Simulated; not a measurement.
Relaxations of different proposals for one formula. Ga(Me)2Cl, drawn as [CH3][Ga]([CH3])[Cl]. Multiplicity 1 throughout.

Start A:

```xyz
10

Ga     0.4692    -0.2008     0.2747
C     -1.1008    -1.5066     0.1559
H     -0.8391    -2.4400     0.6617
H     -1.3783    -1.7317    -0.8740
H     -1.9656    -1.0820     0.6724
C      0.6378     1.7015    -0.4566
H      1.6227     2.1059    -0.2070
H     -0.1123     2.3428     0.0145
H      0.5071     1.7400    -1.5387
Cl     2.1594    -0.9289     1.2972
```
Charge 0, spin multiplicity 1.

Method: B3LYP (VWN5)/def2-TZVP, restricted as run.

```
                                                          start                                                                                                                         first stationary point  final structure  point group; torsions C2-Ga1-C6-H7, C6-Ga1-C2-H3 (°)  ΔE (kcal/mol)
-  ------------------------------------------------------------  ---------------------------------------------------------------------------------------------------------------------------------------------  ---------------  ----------------------------------------------------  -------------
A  torsions set: C2-Ga1-C6-H7 = 180 deg, C6-Ga1-C2-H3 = 180 deg  saddle of order 2 (C2v; mode on H; against the end: another conformation, C–Ga–C–H torsions 57/58/61/178/179° against 15/20/100/105/137/142°)       same bonds                                        C2; -137, -142            0.0
B  torsions set: C2-Ga1-C6-H7 = -60 deg, C6-Ga1-C2-H3 = 180 deg              saddle of order 2 (C2v; mode on H; against the end: another conformation, C–Ga–C–H torsions 57/59/61/178/180° against 0/121/122°)       same bonds                                        C2v; -121, 121            0.0
C                       reference geometry (rough xTB geometry)                                                                                                                                        minimum       same bonds                                        C2v; -121, 121            0.0
D   torsions set: C2-Ga1-C6-H7 = 90 deg, C6-Ga1-C2-H3 = 120 deg                                                                                                                                        minimum       same bonds                                         C2v; 120, 120            0.0
E                         flat 2D drawing taken as the geometry                                                                                                                                        minimum       same bonds                                       C2v; -121, -121            0.0
```

A symmetric start tends to keep its symmetry and may stop on a saddle point; such points were followed down their imaginary modes. ΔE is the electronic energy of the final structure above the lowest one found. Bonds are judged by distance (1.2 times the sum of covalent radii, 1.32 for bridging hydrogen, 1.5 where pieces are held stiffly; atoms across a flat four-ring of two O, N, S or halogen bridges, and doubly bridged s-block atoms, are not joined). A few starts can't show that the lowest structure is among them.
E: The run left the plane of its flat start without a push: numerical noise or an electronic solution of lower symmetry broke it.
